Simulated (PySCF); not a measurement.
## Finite-field polarisability of Al⁺ (aluminium, charge +1)

[Ne] 3s2, closed-shell 1S. All numbers are calculated (PySCF 2.14, no relativity, point nucleus, in dyall-acv3z). Frozen: [Ne]. Energy changes in a uniform field (μhartree):

```csv
axis,F (au),HF,MP2,CCSD,CCSD(T)
x,0.0028,-103.601,-99.820,-98.260,-98.260
x,0.0056,-414.492,-399.364,-393.125,-393.125
```

(1) Derive α along x at CCSD(T) from the two fields.

(2) And the mean polarisability at each level?

Answers

(1) With ΔE = −αF²/2 − γF⁴/24, α = −(16 ΔE(F) − ΔE(2F))/(6F²) = 25.06 bohr³.

(2) HF 26.43, MP2 25.46, CCSD 25.06, CCSD(T) 25.06 bohr³.
